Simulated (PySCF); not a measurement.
An unknown shows these calculated signals:

¹H NMR (400 MHz, computed): δ 5.16 (m, 1H), 5.14 (m, 1H), 3.88 (d, 3H), 2.60 (m, 1H), 2.47 (m, 1H), 2.25 (m, 1H), 2.01 (m, 1H), 1.94 (m, 1H), 1.93 (m, 1H), 1.89 (m, 1H), 1.62 (m, 1H).

¹³C{¹H} NMR (computed): δ 120.0 (C), 83.8 (C), 36.9 (CH), 30.7 (CH2), 28.7 (CH2), 26.6 (CH), 15.9 (CH2).

Theoretical values (PySCF 2.14): σ from GIAO-PBE0/pcSseg-1, structure optimised with GFN2-xTB. Non-relativistic, rapidly exchanging positions averaged, no solvent, a single conformation.

Scale: TMS for ¹H (31.72 ppm) and ¹³C (186.93 ppm) (reference shieldings calculated alike).

Which of these does the molecule contain: a heteroaromatic ring, a Si–H bond, a benzene ring, an NH or NH2 group, a C≡C triple bond?

## Answers


- A heteroaromatic ring: no.
- A Si–H bond: yes (δH 5.16 (m), 5.14 (m)).
- A benzene ring: no.
- An NH or NH2 group: no.
- A C≡C triple bond: yes (δC 83.8, 120.0).

The data belong to SMILES F[SiH2]C#C[C@H]([SiH3])C1CCC1, C₇H₁₃FSi₂; they needn't prove each group on their own.

Carbon signals by region: 1 in the sp2 and nitrile region (100–160 ppm), 1 at 50–100 ppm, 5 below 50 ppm.

Splittings by ¹⁹F in the carbon and heteronuclear signals aren't shown, as no couplings were computed. Shifts are as computed. Against solution values, carbons near 30 ppm lie about +3 ppm off and those near 130 ppm about +5 ppm. Of 1211 compounds with measured shifts, 218 miss one by over three times the rms of a fit or turn the order of signals round; such compounds aren't used in these exercises. No couplings were computed; multiplicities are counted from neighbouring protons, with m where these are inequivalent, close in shift, in a saturated or five-membered ring or joined by F or P, and br s for small geminal =CH2 splittings.

Cost: the PBE0/pcSseg-1 NMR shielding run behind this (23 atoms in its input) needed 2.3 min of wall time on one thread of Arm Neoverse N1, with a peak memory of 1.1 GiB. The host was shared with other jobs.
